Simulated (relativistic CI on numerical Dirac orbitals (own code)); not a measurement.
# Electric-dipole lines of Md⁴⁺

Method of calculation: Dirac-Coulomb-Breit CI, separate exchange-only KLI orbitals for each configuration, a model potential for QED, valence Slater integrals scaled by 0.85, P86 correlation energy added to each configuration (own radial code, finite nucleus).

Configurations in the expansion (outside the closed core [Xe] 4f14 5d10): 5f11 6s2 6p6, 5f10 6s2 6p6 6d, 5f13 6s2 6p4, 5f10 6s2 6p6 7s, 5f12 6s2 6p5, 5f11 6s2 6p5 6d, 5f10 6s2 6p6 5g, 5f10 6s2 6p6 7p, 5f11 6s2 6p5 6f, 5f10 6s2 6p6 6f, 5f13 6p6, 5f13 6s 6p5. Levels of other configurations are missing.

| λ vac (Å) | Lower | Upper | A (s⁻¹) | log gf | S velocity/length |
| --- | --- | --- | --- | --- | --- |
| 631.87 | 5f11 6s2 6p6 4I°_15/2 [1] | 5f10 6s2 6p6 6d 4H_13/2 [270] | 2.54e+08 | -0.67 | 0.30 |
| 642.89 | 5f11 6s2 6p6 4I°_15/2 [1] | 5f10 6s2 6p6 6d 4H_13/2 [234] | 3.90e+08 | -0.47 | 0.34 |
| 646.04 | 5f11 6s2 6p6 2H°_11/2 [3] | 5f10 6s2 6p6 6d 4H_9/2 [377] | 6.26e+08 | -0.41 | 0.34 |
| 646.53 | 5f11 6s2 6p6 4I°_15/2 [1] | 5f10 6s2 6p6 6d 4H_13/2 [227] | 9.10e+08 | -0.10 | 0.30 |
| 648.57 | 5f11 6s2 6p6 2G°_9/2 [2] | 5f10 6s2 6p6 6d 2G_9/2 [339] | 5.20e+08 | -0.48 | 0.33 |
| 652.18 | 5f11 6s2 6p6 2H°_11/2 [3] | 5f10 6s2 6p6 6d 2I_11/2 [353] | 3.33e+08 | -0.59 | 0.31 |
| 652.95 | 5f11 6s2 6p6 4I°_13/2 [5] | 5f10 6s2 6p6 6d 4K_15/2 [393] | 3.12e+08 | -0.50 | 0.36 |
| 653.83 | 5f11 6s2 6p6 2H°_11/2 [3] | 5f10 6s2 6p6 6d 2I_13/2 [350] | 4.53e+08 | -0.39 | 0.38 |
| 655.55 | 5f11 6s2 6p6 2G°_9/2 [2] | 5f10 6s2 6p6 6d 2H_11/2 [318] | 3.96e+08 | -0.51 | 0.37 |
| 657.97 | 5f11 6s2 6p6 4I°_15/2 [1] | 5f10 6s2 6p6 6d 4K_17/2 [195] | 1.23e+09 | 0.16 | 0.36 |
| 659.35 | 5f11 6s2 6p6 4I°_15/2 [1] | 5f10 6s2 6p6 6d 6G_13/2 [192] | 3.19e+08 | -0.54 | 0.27 |
| 660.16 | 5f11 6s2 6p6 2G°_9/2 [2] | 5f10 6s2 6p6 6d 2F_7/2 [305] | 4.65e+08 | -0.61 | 0.35 |
| 660.98 | 5f11 6s2 6p6 4I°_13/2 [5] | 5f10 6s2 6p6 6d 4K_15/2 [368] | 3.78e+08 | -0.40 | 0.35 |
| 662.35 | 5f11 6s2 6p6 2P°_3/2 [4] | 5f10 6s2 6p6 6d 2F_5/2 [357] | 7.49e+08 | -0.53 | 0.38 |
| 663.70 | 5f11 6s2 6p6 2H°_11/2 [3] | 5f10 6s2 6p6 6d 4H_13/2 [322] | 4.05e+08 | -0.43 | 0.36 |
| 666.42 | 5f11 6s2 6p6 4I°_15/2 [1] | 5f10 6s2 6p6 6d 4I_15/2 [181] | 1.20e+09 | 0.11 | 0.36 |
| 667.06 | 5f11 6s2 6p6 2G°_9/2 [2] | 5f10 6s2 6p6 6d 2H_11/2 [287] | 2.63e+08 | -0.68 | 0.38 |
| 668.10 | 5f11 6s2 6p6 4I°_13/2 [5] | 5f10 6s2 6p6 6d 2K_15/2 [345] | 2.82e+08 | -0.52 | 0.38 |
| 668.31 | 5f11 6s2 6p6 4I°_13/2 [5] | 5f10 6s2 6p6 6d 4I_13/2 [343] | 1.05e+09 | -0.01 | 0.35 |
| 669.89 | 5f11 6s2 6p6 4I°_15/2 [1] | 5f10 6s2 6p6 6d 2K_15/2 [175] | 3.05e+08 | -0.48 | 0.36 |

Terms are leading LS components. Brackets give the number of a level in order of energy, since labels repeat. The list gives strong lines, with weight on those to low levels, among the lowest 400 of 9946 levels, so that lines to higher ones, which can be the strongest, are missing. Levels whose partners in the same complex of configurations lie outside the list can be far off, and so can their lines. Rates are taken at the computed energies, electric ones in the length gauge. A velocity-to-length ratio far from 1 marks an uncertain rate.

At this charge configurations can still be misplaced by up to about 7 % of their energy. Levels and lines within the n = 5 or 6 shells can be off by up to 10 % or somewhat more, and those that change n by about 2 %, since core polarisation is missing. Levels that differ in their count of f electrons can be misplaced by several ten thousand cm⁻¹, since the correlation energy of f electrons is missing or only estimated; rates across such gaps can be off by orders of magnitude.

LS names give the leading component of a level, which can be under half, so a name can repeat, a term be missing and a line seem to break the LS rules.

Cost: the run behind this took 18 s (wall time) on one thread (processor not recorded).
